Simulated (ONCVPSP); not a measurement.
## Cutoff test, Po (Z = 84), ONCV

Po (Z = 84), optimised norm-conserving Vanderbilt (ONCV), made with ONCVPSP 4.0.1 (PBE, non-relativistic). Core [Xe], reference 4f14 5d10 6s2 6p2 (charge +2). Waves: 6s: rc 2.05 bohr, ncon 4, nbas 7, qcut 2.6 1/bohr, 2 projectors, debl 1.8 Ha; 6p: rc 2.25 bohr, ncon 5, nbas 8, qcut 4.2 1/bohr, 2 projectors, debl 1.5 Ha; 5d: rc 1.15 bohr, ncon 5, nbas 9, qcut 9.2 1/bohr, 1 projector; 4f: rc 0.55 bohr, ncon 4, nbas 8, qcut 27.2 1/bohr, 3 projectors, debl 3.1 Ha. Local part: polynomial inside 0.45 bohr (lpopt 3, dvloc0 4 Ha). Core correction: none.

In the f channel the program set the typed energies aside and used -7.857, 0.250, 3.350 Ha.

Q: For each optimised wave give the share of its norm inside rc, the residual kinetic energy above qcut (Ha) and the cutoffs (Ha) for errors of 10, 1, 0.1 and 0.01 mHa per electron.

A:

```
         wave  norm inside rc  residual KE  10 mHa  1 mHa  0.1 mHa  0.01 mHa
           6s           0.447      2.8e-02     5.4   21.9     27.6      31.5
s projector 2           0.082      6.2e-02     5.6   19.7     38.2      45.0
           6p           0.388      2.4e-04     4.2    6.6     29.2      38.2
p projector 2           0.099      6.1e-03     5.6   38.9     49.6      55.2
           5d           0.550      6.6e-04    21.9   37.9    159.5     217.5
           4f           0.799      1.3e-03   333.7  386.6    887.2    1237.3
f projector 2           0.020      1.8e-04   286.4  337.5    387.2     720.6
f projector 3           0.014      2.2e-04   288.8  341.3    388.8     708.4
```

The occupied waves need 387 Ha and 887 Ha for 1 and 0.1 mHa. Note: ghosts flagged at negative energy: s at -1474.2 eV, s at -410.9 eV, p at -959.9 eV, p at -87.1 eV, d at -131.3 eV; GHOST(+) flagged for s at 79.3 eV. A true bound ghost makes a file unfit for plane-wave use. Its largest configuration-test error is -370 meV.

The ONCVPSP run behind this needed 13 s of wall time on one thread (processor not recorded).
